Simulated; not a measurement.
All-electron atom: the hafnium ion Hf4+ in [Xe] 4f14 (the NIST ground configuration).

All-electron calculation, scalar-relativistic Kohn-Sham, PBEsol, spin-polarised, spherical densities, finite nucleus; Fermi nuclear charge, rms radius 5.347 fm. Program: a radial shooting solver on a logarithmic mesh with Libxc functionals.

Energy parts (eV):
part                       energy
total                  -410042.60
kinetic                 449098.18
electron-nucleus      -1008764.40
Hartree                 157838.24
exchange-correlation     -8214.62

Orbitals (lengths in bohr, moments of r in powers of bohr):
orbital	occ.	eigenvalue (eV)	<1/r>	<r^4>
1s	2	-65282.11	83.75	6.630e-07
2s	2	-11199.82	19.56	0.0001008
2p	6	-9842.768	17.85	0.00007819
3s	2	-2583.398	7.235	0.003737
3p	6	-2177.813	6.710	0.003991
3d	10	-1696.895	6.349	0.003095
4s	2	-552.9851	3.066	0.08929
4p	6	-419.8843	2.792	0.1190
4d	10	-247.7222	2.475	0.1801
4f	14	-57.9825	1.925	0.8216
5s	2	-107.9183	1.183	2.942
5p	6	-75.7727	1.001	5.534

The highest occupied level is 4f at -57.982 eV. Summed over all electrons, <r^2> = 28.75 bohr^2, which gives a Langevin (diamagnetic) susceptibility term of -22.8 x 10^-6 cm^3/mol.

Cost: the calculation behind this took 0.24 s on one thread (processor not recorded).
